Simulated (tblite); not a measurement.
A geometry optimisation, step by step.

Compound: C6H13BNP.
Bonds: B1–P2, P2–C3, C3–C4, C4–C5, C5–N6 (triple), P2–C7, C7–C8, C8–C9, P2–C9. Hydrogens: H10, H11, H12 on B1; H13, H14 on C3; H15, H16 on C4; H17, H18 on C7; H19, H20 on C8; H21, H22 on C9.
Bond orders are those of one Lewis drawing.

Computed with GFN2-xTB (tblite), gas phase: L-BFGS steps from a force-field or distance-geometry start until the largest atomic force falls under 0.01 eV/Å. 8 of its 140 geometries are shown.

Step 0: E = -709.7318 eV, largest atomic force 2.796 eV/Å
```
atom  x, y, z in Å  |  force x, y, z in eV/Å
B1     -0.388   -2.166    0.478   -0.226  -0.741   0.131
P2     -0.387   -0.324   -0.004    0.294  -2.643   0.864
C3      0.949    0.229   -1.107   -0.367   1.187  -1.056
C4      2.307    0.028   -0.474    0.693  -0.099   0.714
C5      3.371    0.486   -1.352    1.253   0.538  -1.019
N6      4.206    0.857   -2.067   -1.661  -0.710   1.404
C7     -0.714    0.805    1.372    0.943   0.795   1.533
C8     -2.072    1.240    0.842   -0.444   0.016  -0.004
C9     -2.003    0.343   -0.402   -1.539   0.721  -1.557
H10     0.514   -2.391    1.211    0.335   0.208   0.086
H11    -0.299   -2.827   -0.507    0.083   0.135  -0.261
H12    -1.422   -2.426    1.034    0.019   0.428  -0.084
H13     0.781    1.313   -1.319    0.218  -0.484  -0.142
H14     0.875   -0.342   -2.062   -0.037   0.338   0.525
H15     2.464   -1.051   -0.255   -0.034   0.468  -0.075
H16     2.367    0.585    0.502    0.050  -0.404  -0.722
H17    -0.794    0.263    2.345    0.402   0.538  -0.603
H18     0.013    1.633    1.400   -0.198  -0.211   0.519
H19    -2.099    2.318    0.583   -0.276  -0.632   0.352
H20    -2.902    0.941    1.523    0.516   0.562  -0.523
H21    -1.983    0.943   -1.340   -0.484  -0.509   0.311
H22    -2.792   -0.439   -0.401    0.463   0.499  -0.394
```

Step 20: E = -710.2281 eV, largest atomic force 0.078 eV/Å
```
atom  x, y, z in Å  |  force x, y, z in eV/Å
B1     -0.348   -2.312    0.503    0.000  -0.027   0.014
P2     -0.402   -0.446    0.059   -0.040   0.019   0.017
C3      0.877    0.284   -1.062   -0.039  -0.029   0.001
C4      2.258    0.033   -0.449   -0.022  -0.006  -0.014
C5      3.307    0.478   -1.331   -0.018  -0.018   0.066
N6      4.126    0.850   -2.035    0.009   0.010  -0.042
C7     -0.655    0.831    1.386   -0.029   0.027   0.024
C8     -2.019    1.239    0.792   -0.013   0.009   0.011
C9     -1.990    0.360   -0.475   -0.036   0.019   0.011
H10     0.614   -2.455    1.197   -0.041   0.021  -0.047
H11    -0.282   -2.893   -0.537   -0.009   0.045   0.046
H12    -1.381   -2.468    1.082    0.069  -0.035  -0.008
H13     0.696    1.349   -1.231    0.035  -0.042   0.028
H14     0.785   -0.246   -2.015    0.048   0.046  -0.041
H15     2.374   -1.040   -0.258    0.050   0.020  -0.008
H16     2.357    0.563    0.505   -0.006  -0.024  -0.025
H17    -0.724    0.401    2.384    0.040   0.016   0.010
H18     0.078    1.639    1.396    0.009  -0.038   0.008
H19    -2.089    2.305    0.576   -0.020  -0.024   0.009
H20    -2.843    0.967    1.451   -0.003   0.061  -0.008
H21    -1.931    0.924   -1.406    0.017  -0.045   0.002
H22    -2.820   -0.342   -0.536   -0.001  -0.006  -0.055
```

Step 40: E = -710.2386 eV, largest atomic force 0.039 eV/Å
```
atom  x, y, z in Å  |  force x, y, z in eV/Å
B1     -0.322   -2.327    0.503    0.002   0.018   0.000
P2     -0.431   -0.456    0.075    0.010  -0.018   0.009
C3      0.870    0.264   -1.029   -0.018   0.012   0.001
C4      2.257   -0.003   -0.435   -0.010  -0.001  -0.015
C5      3.283    0.480   -1.322    0.010  -0.019  -0.021
N6      4.073    0.874   -2.048    0.007   0.016   0.003
C7     -0.674    0.845    1.385   -0.001  -0.013  -0.012
C8     -2.029    1.264    0.778   -0.006  -0.002  -0.005
C9     -2.003    0.374   -0.482    0.024  -0.023   0.007
H10     0.682   -2.436    1.139   -0.004   0.001  -0.011
H11    -0.286   -2.885   -0.548    0.002   0.015   0.009
H12    -1.307   -2.544    1.134    0.010   0.006  -0.002
H13     0.704    1.337   -1.159    0.008   0.018  -0.013
H14     0.779   -0.222   -2.005    0.010  -0.003   0.011
H15     2.396   -1.078   -0.282   -0.008  -0.001   0.000
H16     2.368    0.500    0.531   -0.030  -0.025   0.002
H17    -0.739    0.438    2.393   -0.009   0.025  -0.004
H18     0.076    1.636    1.371   -0.009  -0.009   0.027
H19    -2.088    2.327    0.549    0.014   0.011  -0.002
H20    -2.862    1.017    1.434   -0.013  -0.002   0.004
H21    -1.912    0.927   -1.417    0.004  -0.017   0.016
H22    -2.845   -0.312   -0.562    0.008   0.011  -0.004
```

Step 60: E = -710.2423 eV, largest atomic force 0.019 eV/Å
```
atom  x, y, z in Å  |  force x, y, z in eV/Å
B1     -0.289   -2.316    0.507   -0.005   0.003  -0.001
P2     -0.428   -0.447    0.099    0.002  -0.001  -0.001
C3      0.860    0.264   -1.021    0.011   0.000   0.000
C4      2.249   -0.040   -0.449    0.005   0.003  -0.004
C5      3.273    0.477   -1.319    0.005   0.005   0.006
N6      4.059    0.907   -2.029   -0.001  -0.003   0.009
C7     -0.693    0.860    1.400   -0.009  -0.003  -0.006
C8     -2.033    1.283    0.762   -0.005  -0.001   0.003
C9     -1.997    0.367   -0.479    0.000   0.003   0.007
H10     0.739   -2.429    1.101    0.005   0.002   0.008
H11    -0.284   -2.851   -0.558    0.001  -0.011  -0.004
H12    -1.246   -2.558    1.167   -0.012  -0.003   0.004
H13     0.715    1.341   -1.144    0.003   0.001   0.008
H14     0.745   -0.218   -1.996    0.001   0.009  -0.006
H15     2.379   -1.121   -0.343   -0.007   0.007  -0.015
H16     2.360    0.414    0.541    0.013   0.002  -0.011
H17    -0.788    0.447    2.404   -0.008   0.016  -0.002
H18     0.059    1.649    1.416    0.000  -0.015  -0.001
H19    -2.072    2.343    0.510    0.017  -0.007  -0.006
H20    -2.881    1.063    1.409   -0.005  -0.002   0.004
H21    -1.896    0.903   -1.423   -0.010  -0.012  -0.004
H22    -2.839   -0.319   -0.556   -0.002   0.008   0.010
```

Step 79: E = -710.2483 eV, largest atomic force 0.124 eV/Å
```
atom  x, y, z in Å  |  force x, y, z in eV/Å
B1     -0.240   -2.317    0.533   -0.001   0.051  -0.008
P2     -0.421   -0.447    0.123    0.006  -0.010   0.034
C3      0.847    0.328   -0.985    0.017  -0.013   0.004
C4      2.243   -0.107   -0.519    0.005  -0.033   0.015
C5      3.280    0.507   -1.308    0.010   0.061  -0.061
N6      4.084    1.013   -1.946   -0.088  -0.052   0.070
C7     -0.736    0.856    1.418   -0.023   0.004  -0.007
C8     -2.009    1.338    0.691   -0.016   0.002  -0.031
C9     -2.019    0.305   -0.455    0.010  -0.015  -0.028
H10     0.797   -2.407    1.110    0.019  -0.022   0.024
H11    -0.252   -2.867   -0.523    0.012   0.016  -0.010
H12    -1.186   -2.557    1.212   -0.019  -0.015   0.016
H13     0.760    1.418   -0.976   -0.030  -0.011   0.006
H14     0.646   -0.028   -2.000    0.087  -0.005   0.006
H15     2.341   -1.195   -0.595   -0.033   0.027  -0.003
H16     2.391    0.168    0.533   -0.005   0.010  -0.064
H17    -0.928    0.427    2.401   -0.008  -0.003  -0.024
H18     0.043    1.612    1.514   -0.009  -0.020   0.022
H19    -1.914    2.360    0.321    0.001  -0.040   0.027
H20    -2.904    1.288    1.312    0.067   0.016  -0.018
H21    -1.989    0.728   -1.458   -0.018   0.024   0.002
H22    -2.846   -0.404   -0.404    0.018   0.026   0.028
```

Step 99: E = -710.2591 eV, largest atomic force 0.072 eV/Å
```
atom  x, y, z in Å  |  force x, y, z in eV/Å
B1     -0.199   -2.331    0.563    0.009  -0.018  -0.007
P2     -0.427   -0.471    0.140    0.007   0.027   0.066
C3      0.827    0.359   -0.947   -0.032  -0.022   0.009
C4      2.224   -0.138   -0.565   -0.003   0.026   0.014
C5      3.235    0.556   -1.318    0.021  -0.027  -0.033
N6      4.019    1.127   -1.922    0.006   0.018  -0.013
C7     -0.776    0.818    1.437   -0.022   0.018   0.015
C8     -1.933    1.404    0.604    0.014  -0.022   0.000
C9     -2.033    0.271   -0.434    0.027  -0.017  -0.022
H10     0.823   -2.389    1.174   -0.004   0.013  -0.006
H11    -0.153   -2.884   -0.491    0.009  -0.006  -0.009
H12    -1.157   -2.610    1.211    0.005   0.028  -0.017
H13     0.768    1.446   -0.849   -0.045   0.002  -0.004
H14     0.608    0.091   -1.982   -0.013  -0.009  -0.058
H15     2.299   -1.212   -0.755    0.021   0.000   0.023
H16     2.408    0.038    0.499    0.005  -0.026   0.047
H17    -1.115    0.344    2.358   -0.024   0.009   0.004
H18     0.029    1.512    1.681   -0.004  -0.021  -0.016
H19    -1.666    2.352    0.140    0.051   0.012   0.002
H20    -2.853    1.556    1.166   -0.009   0.023   0.053
H21    -2.073    0.582   -1.476   -0.026   0.028  -0.030
H22    -2.864   -0.403   -0.234    0.008  -0.039  -0.018
```

Step 119: E = -710.2676 eV, largest atomic force 0.012 eV/Å
```
atom  x, y, z in Å  |  force x, y, z in eV/Å
B1     -0.210   -2.358    0.548    0.002  -0.001  -0.005
P2     -0.444   -0.497    0.133   -0.005  -0.004   0.005
C3      0.808    0.325   -0.957   -0.002  -0.004  -0.001
C4      2.220   -0.079   -0.523    0.001   0.000   0.002
C5      3.202    0.576   -1.347   -0.001  -0.008   0.003
N6      3.954    1.120   -2.015    0.006  -0.001   0.001
C7     -0.773    0.771    1.453    0.000   0.004  -0.001
C8     -1.887    1.419    0.608    0.002   0.006   0.008
C9     -2.025    0.299   -0.441   -0.007   0.006   0.007
H10     0.772   -2.383    1.225    0.006  -0.002  -0.003
H11    -0.081   -2.909   -0.499   -0.002   0.000  -0.009
H12    -1.199   -2.658    1.136    0.004   0.001  -0.001
H13     0.687    1.411   -0.927    0.001   0.001   0.000
H14     0.624   -0.015   -1.981    0.004   0.001  -0.003
H15     2.340   -1.163   -0.609   -0.002   0.003   0.002
H16     2.396    0.200    0.522   -0.008   0.007   0.003
H17    -1.154    0.287    2.352    0.002   0.007  -0.010
H18     0.053    1.425    1.731   -0.006   0.001   0.000
H19    -1.554    2.352    0.154    0.000  -0.007   0.003
H20    -2.802    1.623    1.164    0.009   0.000  -0.008
H21    -2.059    0.626   -1.479   -0.002  -0.004  -0.002
H22    -2.877   -0.353   -0.251   -0.003  -0.006   0.009
```

Step 139: E = -710.2697 eV, largest atomic force 0.008 eV/Å
```
atom  x, y, z in Å  |  force x, y, z in eV/Å
B1     -0.201   -2.365    0.511    0.001   0.000   0.000
P2     -0.450   -0.499    0.130   -0.004  -0.004   0.002
C3      0.798    0.319   -0.967   -0.001   0.001   0.001
C4      2.205   -0.051   -0.491    0.001   0.001   0.000
C5      3.204    0.562   -1.326    0.004   0.002  -0.002
N6      3.974    1.069   -2.003   -0.005   0.001   0.002
C7     -0.763    0.775    1.449   -0.001   0.000   0.002
C8     -1.874    1.429    0.607    0.000  -0.005   0.001
C9     -2.041    0.294   -0.422    0.005  -0.005   0.001
H10     0.797   -2.404    1.163   -0.005   0.000   0.000
H11    -0.094   -2.891   -0.553   -0.006   0.003  -0.001
H12    -1.174   -2.684    1.115    0.002   0.001  -0.001
H13     0.660    1.403   -0.970    0.001   0.002   0.003
H14     0.639   -0.052   -1.984    0.000  -0.004   0.000
H15     2.332   -1.138   -0.520   -0.001   0.003   0.001
H16     2.359    0.280    0.542    0.002  -0.001  -0.002
H17    -1.148    0.295    2.349   -0.002  -0.002  -0.001
H18     0.067    1.423    1.728    0.002   0.005  -0.003
H19    -1.528    2.347    0.134   -0.003  -0.001   0.003
H20    -2.781    1.659    1.166    0.007   0.003  -0.003
H21    -2.104    0.603   -1.464    0.001  -0.004  -0.003
H22    -2.886   -0.356   -0.196    0.000   0.004   0.001
```

Question: Summarise the path.

Answer: The energy falls by 0.5379 eV from step 0 to step 139; nine tenths of that is first reached at step 17. It falls at every step. The largest force goes from 2.796 to 0.008 eV/Å. Among the bonds P2–C9 changes most, from 1.793 to 1.861 Å; the atoms move by 0.363 Å rms after alignment.

Question: Follow the three bonds and two angles with the largest change from start to end.

Answer: 
```tsv
step	E above end (eV)	largest force (eV/Å)	P2–C9 (Å)	P2–C7 (Å)	P2–C3 (Å)	C3–P2–C9 (°)	B1–P2–C9 (°)
0	0.5379	2.796	1.793	1.810	1.819	114.5	114.6
6	0.0948	0.414	1.857	1.857	1.868	108.8	117.8
12	0.0698	0.154	1.861	1.860	1.860	108.1	118.1
18	0.0461	0.146	1.859	1.859	1.848	104.5	120.6
24	0.0370	0.060	1.857	1.860	1.852	103.6	121.5
30	0.0349	0.042	1.859	1.861	1.855	103.9	121.8
36	0.0327	0.043	1.860	1.860	1.852	103.8	122.6
42	0.0306	0.044	1.862	1.861	1.851	103.8	123.4
48	0.0293	0.037	1.861	1.862	1.852	103.9	123.5
54	0.0281	0.038	1.860	1.862	1.851	103.5	123.6
60	0.0274	0.019	1.860	1.862	1.849	103.4	123.6
66	0.0261	0.029	1.861	1.863	1.851	103.2	123.5
73	0.0246	0.045	1.860	1.863	1.854	103.2	123.3
79	0.0214	0.124	1.858	1.864	1.854	103.5	122.7
85	0.0180	0.034	1.858	1.861	1.852	103.8	122.3
91	0.0168	0.057	1.858	1.862	1.854	103.8	122.4
97	0.0134	0.094	1.860	1.862	1.856	103.2	123.0
103	0.0075	0.114	1.860	1.860	1.853	102.1	124.4
109	0.0033	0.039	1.861	1.861	1.852	101.7	125.8
115	0.0022	0.017	1.861	1.860	1.853	101.7	125.8
121	0.0020	0.019	1.862	1.860	1.852	101.6	125.9
127	0.0013	0.030	1.862	1.861	1.852	101.8	125.9
133	0.0003	0.022	1.862	1.861	1.853	102.2	125.8
139	0.0000	0.008	1.861	1.861	1.852	102.2	125.7
```
